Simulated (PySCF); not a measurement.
**How methods differ on the ionisation energy of Fr⁴⁷⁺**

Fr⁴⁷⁺ [Kr] 4d4 (5D) → Fr⁴⁸⁺ [Kr] 4d3 (4F), as a difference of total energies. All numbers are calculated (PySCF 2.14, scalar relativity by spin-free X2C-1e, in an even-tempered Gaussian basis (18 s from 5.9 bohr⁻², ratio 2.5; 14 p from 7.6 bohr⁻², ratio 2.5; 8 d from 7.6 bohr⁻², ratio 2.5; 4 f from 33 bohr⁻², ratio 2.7; 3 g from 49 bohr⁻², ratio 2.7)). Correlated levels: outer shells: [Ar] 3d10 frozen; virtual orbitals above 40 to 60 times the deepest correlated orbital energy dropped. The calculations carry no spin-orbit coupling.

| method | ionisation energy (eV) |
| --- | --- |
| UHF | 2543.4 |
| LDA | 2544.6 |
| PBE | 2544.4 |
| PBE0 | 2544.7 |
| r2SCAN | 2544.5 |
| MP2 (outer shells) | 2543.5 |
| SCS-MP2 (outer shells) | 2543.3 |

Spin-orbit coupling is strong in these open shells (close to jj coupling). The scalar numbers leave it out and a first-order estimate fails, so it can dominate the gap to the real levels.

Breit and QED terms and the two-electron picture change are absent.

For comparison: 2564 ± 4 eV (theoretical estimate listed by NIST; NIST Atomic Spectra Database, ionization energies).
